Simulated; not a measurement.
Pa XCI, 1 electrons, occupied as 1s1.

Calculated with a radial shooting solver on a logarithmic mesh with Libxc functionals: scalar-relativistic Kohn-Sham, BLYP, spin-polarised, spherical densities, finite nucleus; open shells are filled with parallel spins first (spin-orbit coupling, left out, can overturn this in heavy ions); Fermi nuclear charge, rms radius 5.6995 fm.

Energy parts (hartree):
total: -4732.4749
kinetic: 6298.3493
electron-nucleus: -11030.2738
Hartree: 34.9279
exchange-correlation: -35.4784

Orbitals (lengths in bohr, moments of r in powers of bohr; <r^-3> diverges for s and p1/2; r(max) is where P^2 peaks):
orbital,occ.,eigenvalue (hartree),r(max),<r^2>,<r^-3>
1s up,1,-4706.843,0.008230,0.0002643,-
2s up,0,-1207.768,0.04735,0.003637,-
2p up,0,-1087.389,0.03961,0.003106,53190

The highest occupied level is 1s up at -128080 eV. The density falls to 0.001 e/bohr^3 at r = 0.10 bohr. Summed over all electrons, <r^2> = 0.0002643 bohr^2, which gives a Langevin (diamagnetic) susceptibility term of -0.000209 x 10^-6 cm^3/mol. The electron density at the nucleus is 2.673e+06 e/bohr^3 (large components only). Spin moment in Bohr magnetons: 1. For comparison, the ionisation energy in NIST's Atomic Spectra Database is 128507 eV (theoretical). In exact Kohn-Sham theory the highest level is minus the ionisation energy, but local and semilocal functionals leave it too shallow, through self-interaction and a potential that decays too fast; potentials with the right tail come closer. The spin density at the nucleus is 2673009 e/bohr^3 (1s 2673009).

The run behind this needed 0.03 s on one thread (processor not recorded).
